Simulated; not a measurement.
Lr6+, 97 electrons, occupied as [Rn] 5f11. Calculated with a radial shooting solver on a logarithmic mesh with Libxc functionals: Dirac Kohn-Sham, LB94 model potential, spin-unpolarised, spherical densities, finite nucleus; open shells fill j = l - 1/2 first; Fermi nuclear charge, rms radius 5.95 fm (estimated from 0.836 A^(1/3) + 0.57 fm).

Radial electron density D(r) = 4 pi r^2 rho(r):

r (bohr),D(r) (e/bohr)
0.001005,43.94
0.001351,60.85
0.001802,81.42
0.002403,105.5
0.003205,131.0
0.004274,154.2
0.005747,169.8
0.007665,172.2
0.01022,162.2
0.01363,150.0
0.01819,152.7
0.02445,178.6
0.03261,203.5
0.04349,195.0
0.05801,169.5
0.07737,182.3
0.104,204.1
0.1387,161.7
0.1851,136.5
0.2468,154.6
0.3292,108.0
0.4391,60.53
0.5903,55.80
0.7873,40.38
1.05,23.22
1.401,11.36
1.868,3.322
2.511,0.3882
3.35,0.01463
4.468,0.0001146

D(r) has 4 maxima, at r = 0.00696, 0.0353, 0.101, 0.243 bohr, and minima at 0.0153, 0.0623, 0.175 bohr, inside which lie 2.15, 10.75, 30.30 electrons.

The calculation behind this took 0.25 s of wall time on one thread (processor not recorded).
